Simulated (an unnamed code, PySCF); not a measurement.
CH10FNSi3. Atoms are numbered in the order given.

```xyz
16

C      2.9760     0.9412     0.0055
Si     1.7775     0.0206     1.1523
Si    -0.0445    -0.8252    -0.0771
N     -1.0438    -1.8163     0.9746
Si    -1.3720     0.9820    -0.7741
F     -2.7301     0.4334    -1.5391
H      3.3497     0.2676    -0.7914
H      3.8473     1.3277     0.5712
H      2.4719     1.8007    -0.4808
H      2.4815    -1.1264     1.8380
H      1.2682     0.9423     2.2318
H      0.5207    -1.4870    -1.3258
H     -1.9404    -2.1395     0.5981
H     -0.5871    -2.5846     1.4752
H     -1.8204     1.8120     0.3994
H     -0.6231     1.8709    -1.7344
```
Charge 0, spin multiplicity 1.

Coordinates come from a PBE-D3(BJ)/def2-SVP optimisation. The structure was generated by enumeration; whether it is a known compound was not checked. The values are those of a single conformer.

Vertical ionisation energy (IE) and electron affinity (EA) in eV. Rows of orbital energies are one-electron estimates. Where ΔSCF, EOM or ADC give a negative EA the extra electron is unbound and the value depends on the basis.

```tsv
level	IE	EA
−ε(HOMO), −ε(LUMO), HF/def2-TZVP (PySCF)	10.24	-2.06
−ε(HOMO), −ε(LUMO), PBE/def2-TZVP (PySCF)	6.10	1.87
ΔSCF, PBE0/def2-SVPD (unnamed code), final states of multiplicity 2 and 2	9.34	-0.36
ΔSCF, PBE/def2-SVPD (unnamed code), final states of multiplicity 2 and 2	8.99	-0.18
```

Problem. What vertical singlet–triplet gap does ΔSCF give with PBE0/def2-SVPD (unnamed code) and with PBE/def2-SVPD (unnamed code)? (The exact figures need the calculation; the answer reports its results.)

Solution. 4.80 and 4.40 eV (triplet above singlet where positive).
